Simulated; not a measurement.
Results of a calculation; reference values are marked as such.
Fr IV, 84 electrons, occupied as [Xe] 4f14 5d10 6s1 6p5 (not the ground configuration). Code: a radial shooting solver on a logarithmic mesh with Libxc functionals. Model: Dirac Kohn-Sham, PBE, spin-unpolarised, spherical densities, point nucleus; open shells fill j = l - 1/2 first.

Normalised radial functions P(r) = r R(r) (large component), r in bohr:

```
   r/bohr * 6p3/2, o 6d3/2 (the largest magnitude, 0.809, reaches the edge; | marks zero, & curves that meet)
0.0006707                             &
0.0009163                             &
 0.001242                             &
 0.001696                             &
 0.002299                             &
 0.003141                             &
 0.004291                             &
 0.005816                             o*
 0.007945                             o*
  0.01077                             o *
  0.01471                             o  *
  0.01994                             |o  *
  0.02724                             |o   *
  0.03691                             | o  *
  0.05043                             |  &
  0.06834                             *   o
  0.09337                        *    |    o
   0.1265                       *     |  o
   0.1729                           *o|
   0.2362                        o    |     *
   0.3201                       o     |        *
   0.4373                            o*
   0.5926                 *           |      o
   0.8096                 *           |          o
    1.097                             |   &
    1.499                    o        |                     *
    2.032         o                   |                          *
    2.775       o                     |                 *
    3.761             o               |      *
    5.139                      o      |*
    6.964                            o*
    9.514                             &
```

6p3/2: eigenvalue -35.906 eV, 4 radial nodes at r = 0.0667, 0.188, 0.439, 1.03 bohr, <r> = 2.12 bohr, 90 % of the charge inside 3.03 bohr. 6d3/2 (empty): eigenvalue -19.894 eV, 3 radial nodes at r = 0.165, 0.451, 1.23 bohr, <r> = 2.89 bohr, 90 % of the charge inside 4.19 bohr.

Cost: the run behind this took 0.21 s of wall time on one thread of Arm Neoverse V2. The host was shared, so the time is rough.
